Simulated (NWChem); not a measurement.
```json
[
 {"": "A", "SMILES": "OB1C=NCO1", "formula": "C2H4BNO2", "geometry optimised at": "B3LYP/6-31G* (spherical d)"},
 {"": "B", "SMILES": "Cl[Si@H]([SiH2]Cl)CF", "formula": "CH5Cl2FSi2", "geometry optimised at": "PBE0/def2-SVP"},
 {"": "C", "SMILES": "[SiH2](F)C[SiH](Cl)Cl", "formula": "CH5Cl2FSi2", "geometry optimised at": "PBE0/def2-SVP"},
 {"": "D", "SMILES": "N#CCB(O)O", "formula": "C2H4BNO2", "geometry optimised at": "B3LYP/6-31G* (spherical d)"}
]
```

Question: Rank by dipole moment, lowest first, as NWChem gives it at BLYP/def2-TZVP. Flexible species stand in one conformer each, which need not be the lowest.

Answer: C (0.60 D), A (1.54 D), B (2.06 D), D (2.86 D)
